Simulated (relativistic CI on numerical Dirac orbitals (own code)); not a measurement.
# Electric-dipole transitions in Lv¹⁶⁺

These numbers are calculated, not measured: Dirac-Coulomb-Breit CI, orbitals from a KLI potential per configuration, model QED, unscaled Slater integrals (own radial code, finite nucleus).

Configuration list (outside the closed core [Xe] 4f14 5d10): 5f¹⁴6s²6p⁶, 5f¹⁴6s²6p⁵6d, 5f¹⁴6s²6p⁵6f, 5f¹⁴6s6p⁶6d, 5f¹³6s²6p⁶5g, 5f¹⁴6s²6p⁵7s, 5f¹³6s²6p⁶6d, 5f¹⁴6s²6p⁵6g, 5f¹⁴6s6p⁶6f, 5f¹³6s²6p⁶7s, 5f¹⁴6s²6p⁵7p. Double excitations out of closed p, d and f shells are left out; levels of such configurations are missing from the list, as are those of other unlisted configurations, and high levels can miss mixing partners.

```
λ vac (Å)                   Lower                    Upper   A (s⁻¹)  E lower (cm⁻¹)  E upper (cm⁻¹)
   49.471      5f¹⁴6s²6p⁶ ¹S0 [1]  5f¹³6s²6p⁶5g ¹P°1 [103]  2.47e+13               0         2021373
   87.025      5f¹⁴6s²6p⁶ ¹S0 [1]   5f¹⁴6s²6p⁵6d ³D°1 [36]  1.08e+12               0         1149092
   92.658      5f¹⁴6s²6p⁶ ¹S0 [1]   5f¹³6s²6p⁶6d ¹P°1 [27]  2.75e+11               0         1079234
   95.237   5f¹⁴6s²6p⁵6d ³P°0 [2]     5f¹⁴6s6p⁶6d ³D1 [56]  2.35e+11          482784         1532800
   95.915   5f¹⁴6s²6p⁵6d ¹D°2 [7]     5f¹⁴6s6p⁶6d ¹D2 [65]  3.95e+11          573702         1616291
   96.623   5f¹⁴6s²6p⁵6f ³G5 [39]   5f¹⁴6s6p⁶6f ³F°4 [106]  6.07e+11         1170558         2205505
   96.728   5f¹⁴6s²6p⁵6d ³P°1 [3]     5f¹⁴6s6p⁶6d ³D1 [56]  4.47e+11          498973         1532800
   96.931   5f¹⁴6s²6p⁵6f ³G4 [38]   5f¹⁴6s6p⁶6f ³F°3 [104]  6.21e+11         1163806         2195469
   97.028   5f¹⁴6s²6p⁵6d ³F°4 [6]     5f¹⁴6s6p⁶6d ³D3 [60]  5.63e+11          565561         1596194
   97.198   5f¹⁴6s²6p⁵6d ³F°3 [4]     5f¹⁴6s6p⁶6d ³D2 [57]  6.50e+11          509829         1538655
   97.582   5f¹⁴6s²6p⁵6d ³D°3 [8]     5f¹⁴6s6p⁶6d ¹D2 [65]  2.91e+11          591509         1616291
   97.610   5f¹⁴6s²6p⁵6d ³D°2 [5]     5f¹⁴6s6p⁶6d ³D2 [57]  2.59e+11          514169         1538655
   98.171   5f¹⁴6s²6p⁵6d ³D°2 [5]     5f¹⁴6s6p⁶6d ³D1 [56]  3.95e+11          514169         1532800
   99.534   5f¹⁴6s²6p⁵6d ³D°3 [8]     5f¹⁴6s6p⁶6d ³D3 [60]  2.68e+11          591509         1596194
   102.10   5f¹⁴6s²6p⁵6d ¹P°1 [9]     5f¹⁴6s6p⁶6d ¹D2 [65]  2.54e+11          636818         1616291
   119.47      5f¹⁴6s²6p⁶ ¹S0 [1]   5f¹⁴6s²6p⁵7s ¹P°1 [11]  2.51e+11               0          837042
   150.47  5f¹⁴6s²6p⁵6d ³F°2 [28]    5f¹⁴6s²6p⁵6f ³G3 [97]  2.56e+11         1106513         1771102
   150.62   5f¹⁴6s²6p⁵6d ³P°0 [2]    5f¹⁴6s²6p⁵6f ³D1 [35]  1.26e+11          482784         1146693
   151.23   5f¹⁴6s²6p⁵6d ³F°3 [4]    5f¹⁴6s²6p⁵6f ³F3 [40]  4.77e+10          509829         1171065
   151.48   5f¹⁴6s²6p⁵6d ³P°1 [3]    5f¹⁴6s²6p⁵6f ³D2 [37]  1.56e+11          498973         1159135
   152.23   5f¹⁴6s²6p⁵6d ³D°2 [5]    5f¹⁴6s²6p⁵6f ³F3 [40]  2.01e+11          514169         1171065
   152.25    5f¹⁴6s6p⁶6d ³D2 [57]   5f¹⁴6s6p⁶6f ³F°3 [104]  2.75e+11         1538655         2195469
   152.91   5f¹⁴6s²6p⁵6d ³F°3 [4]    5f¹⁴6s²6p⁵6f ³G4 [38]  2.79e+11          509829         1163806
   154.39   5f¹⁴6s²6p⁵6d ³P°1 [3]    5f¹⁴6s²6p⁵6f ³D1 [35]  1.25e+11          498973         1146693
   155.05   5f¹⁴6s²6p⁵6d ³D°2 [5]    5f¹⁴6s²6p⁵6f ³D2 [37]  8.14e+10          514169         1159135
   157.99   5f¹⁴6s²6p⁵6d ³F°4 [6]    5f¹⁴6s²6p⁵7p ³D3 [47]  9.30e+10          565561         1198497
   162.05   5f¹⁴6s²6p⁵6d ³D°3 [8]    5f¹⁴6s²6p⁵7p ³P2 [48]  7.61e+10          591509         1208602
   163.70  5f¹⁴6s²6p⁵6d ³P°2 [42]   5f¹⁴6s²6p⁵6f ³D3 [100]  2.87e+11         1178420         1789311
   164.12    5f¹⁴6s6p⁶6d ³D3 [60]   5f¹⁴6s6p⁶6f ³F°4 [106]  2.45e+11         1596194         2205505
   165.29   5f¹⁴6s²6p⁵6d ³F°4 [6]    5f¹⁴6s²6p⁵6f ³G5 [39]  2.59e+11          565561         1170558
   165.59   5f¹⁴6s²6p⁵6d ¹D°2 [7]    5f¹⁴6s²6p⁵6f ¹F3 [41]  2.01e+11          573702         1177603
   166.24  5f¹⁴6s²6p⁵6d ³F°3 [43]    5f¹⁴6s²6p⁵6f ³G4 [99]  2.46e+11         1184000         1785536
   167.77    5f¹⁴6s6p⁶6d ¹D2 [65]   5f¹⁴6s6p⁶6f ¹F°3 [107]  2.63e+11         1616291         2212346
   167.84   5f¹⁴6s²6p⁵6d ³D°3 [8]    5f¹⁴6s²6p⁵6f ³F4 [44]  2.26e+11          591509         1187317
   179.95   5f¹⁴6s²6p⁵6d ¹P°1 [9]    5f¹⁴6s²6p⁵6f ¹D2 [45]  1.47e+11          636818         1192524
   190.05   5f¹⁴6s²6p⁵6f ³G4 [38]   5f¹⁴6s²6p⁵6g ¹H°5 [84]  1.86e+11         1163806         1689982
   190.47   5f¹⁴6s²6p⁵6f ³F3 [40]   5f¹⁴6s²6p⁵6g ³G°4 [88]  1.20e+11         1171065         1696075
   192.00   5f¹⁴6s²6p⁵6f ³G5 [39]   5f¹⁴6s²6p⁵6g ³H°6 [85]  1.99e+11         1170558         1691398
   192.30   5f¹⁴6s²6p⁵6f ¹F3 [41]   5f¹⁴6s²6p⁵6g ¹G°4 [89]  1.38e+11         1177603         1697613
   192.98   5f¹⁴6s²6p⁵6f ³G4 [99]  5f¹⁴6s²6p⁵6g ³H°5 [109]  1.96e+11         1785536         2303737
   193.43  5f¹⁴6s²6p⁵6f ³D3 [100]  5f¹⁴6s²6p⁵6g ³F°4 [111]  2.17e+11         1789311         2306305
   195.13   5f¹⁴6s²6p⁵6f ³F4 [44]   5f¹⁴6s²6p⁵6g ³G°5 [91]  1.73e+11         1187317         1699786
   207.63   5f¹⁴6s²6p⁵6d ³F°3 [4]    5f¹⁴6s²6p⁵7p ³D2 [15]  7.39e+10          509829          991464
   260.34  5f¹⁴6s²6p⁵7s ³P°2 [10]    5f¹⁴6s²6p⁵7p ³P2 [48]  3.64e+10          824491         1208602
   267.37  5f¹⁴6s²6p⁵7s ³P°2 [10]    5f¹⁴6s²6p⁵7p ³D3 [47]  6.42e+10          824491         1198497
```

Terms are leading LS components. Brackets give the number of a level in order of energy, since labels repeat. The list gives strong lines, with weight on those to low levels, without lines whose two gauges differ by over a factor of 2.5. Levels whose partners in the same complex of configurations lie outside the list can be far off, and so can their lines. Rates are taken at the computed energies, electric ones in the length gauge.

At this charge energies of transitions that change n are usually good to better than 1 %, and those within a shell (Δn = 0) to a few per cent.

LS names give the leading component of a level, which can be under half, so a name can repeat, a term be missing and a line seem to break the LS rules.

Cost: the run behind this took 3.5 s on one thread of AMD EPYC 7R43 (Zen 3). The host was shared with other jobs, which can slow a run.
